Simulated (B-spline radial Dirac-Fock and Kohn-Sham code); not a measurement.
## Electron momentum distribution of Ac¹⁹⁺: Compton profiles

System: actinium as Ac¹⁹⁺ in the configuration [Xe] 4f14 5d2.

Model: the impulse approximation on Dirac-Fock orbitals of the configuration average with a finite nucleus. Program: a radial finite-basis atomic code. pz is in atomic units of momentum; subshell profiles are per electron, for a selection of subshells; open shells are spread over both j values by their weights.

| pz | J total | J 3d3/2 | J 4f5/2 | J 5d5/2 |
| --- | --- | --- | --- | --- |
| 0 | 4.547 | 0.0254 | 0.0495 | 0.136 |
| 0.3 | 4.532 | 0.0254 | 0.0495 | 0.136 |
| 0.43 | 4.516 | 0.0254 | 0.0495 | 0.136 |
| 0.61 | 4.483 | 0.0254 | 0.0495 | 0.136 |
| 0.88 | 4.411 | 0.0254 | 0.0495 | 0.136 |
| 1.3 | 4.242 | 0.0254 | 0.0495 | 0.134 |
| 1.8 | 3.960 | 0.0254 | 0.0495 | 0.128 |
| 2.6 | 3.421 | 0.0254 | 0.0495 | 0.100 |
| 3.8 | 2.757 | 0.0254 | 0.0488 | 0.0426 |
| 5.4 | 2.215 | 0.0253 | 0.0451 | 0.00961 |
| 7.7 | 1.527 | 0.0247 | 0.0337 | 0.00726 |
| 11 | 0.8742 | 0.0224 | 0.0167 | 0.00249 |
| 16 | 0.4523 | 0.0158 | 0.00446 | 0.000533 |
| 23 | 0.2140 | 0.00716 | 0.000664 | 0.000426 |
| 33 | 0.09110 | 0.00181 | 5.52e-05 | 0.000129 |
| 47 | 0.03568 | 0.000269 | 3.01e-06 | 1.79e-05 |
| 68 | 0.01275 | 2.34e-05 | < 1e-6 | 1.31e-06 |
| 98 | 0.004441 | 1.60e-06 | < 1e-6 | < 1e-6 |

J(0) = 4.547. The 5p3/2 subshell gives the largest part, 15 %.

Mean momentum ⟨p⟩ by subshell (a.u.): 1s1/2 105, 2s1/2 37.2, 2p1/2 48.4, 2p3/2 39.8, 3s1/2 18.6, 3p1/2 22.1, 3p3/2 19.5, 3d3/2 23.4, 3d5/2 22.6, 4s1/2 9.88, 4p1/2 11.1, 4p3/2 10.1, 4d3/2 11.3, 4d5/2 10.9, 4f5/2 11.9, 4f7/2 11.8, 5s1/2 5.15, 5p1/2 5.59, 5p3/2 5.17, 5d3/2 5.48, 5d5/2 5.36.

Values without a named source are computed, but for edge energies of neutral atoms, which are taken from tables.
